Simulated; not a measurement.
One change: `CC[SiH](F)[SiH3]` becomes `CC[SiH2]F`.

PBE0-D4/def2-TZVP geometries, multiplicity 1. Each molecule was computed in one conformer, which needn't be the lowest.

| property | `CC[SiH](F)[SiH3]` |
| --- | --- |
| size of the dipole moment (ωB97M-V/def2-TZVPP) / D | 1.61 |
| LUMO energy (ωB97M-V/def2-TZVPP) / eV | 1.54 |
| HOMO energy (PBE0/def2-TZVPP) / eV | -7.96 |
| ideal-gas entropy at 298 K and 1 bar (rigid rotor, harmonic PBE0-D4/def2-TZVP) / J/(mol·K) | 383 |
| zero-point energy (PBE0-D4/def2-TZVP) / kJ/mol | 267.6 |
| LUMO energy (PBE/def2-TZVPP) / eV | -1.09 |

Question: Give the same properties after the change, and the shifts. (Estimate.)

Answer: Computed: 
```tsv
property	`CC[SiH2]F`	shift
size of the dipole moment (ωB97M-V/def2-TZVPP) / D	1.73	0.12
LUMO energy (ωB97M-V/def2-TZVPP) / eV	2.12	0.58
HOMO energy (PBE0/def2-TZVPP) / eV	-8.61	-0.65
ideal-gas entropy at 298 K and 1 bar (rigid rotor, harmonic PBE0-D4/def2-TZVP) / J/(mol·K)	319	-64
zero-point energy (PBE0-D4/def2-TZVP) / kJ/mol	224.0	-43.6
LUMO energy (PBE/def2-TZVPP) / eV	-0.43	0.66
```

With PBE0 the HOMO falls by 0.65 eV and the LUMO rises by 0.69 eV, so the gap widens by about 1.34 eV. PBE moves the HOMO by -0.50 eV and ωB97M-V by -0.84 eV. The zero-point energy changes by -43.6 kJ/mol with -9 modes. Dipoles are sizes alone; their direction can turn.

Positive LUMOs are unbound, so they and the gaps depend on the basis.

Wall-clock times of runs on species here (11 to 14 atoms): PBE0-D4/def2-TZVPP single point (2 runs), 3 to 4.7 s each on 2 to 4 threads; PBE0-D4/def2-TZVP vibrational analysis (2 runs), 1.7 to 4.4 min each on 2 to 4 threads, plus one NVIDIA H100 GPU for one of the runs. They ran on AMD EPYC 7R13 or Intel Xeon Platinum 8175M. The hosts and some GPUs were shared, and the program was a development build.
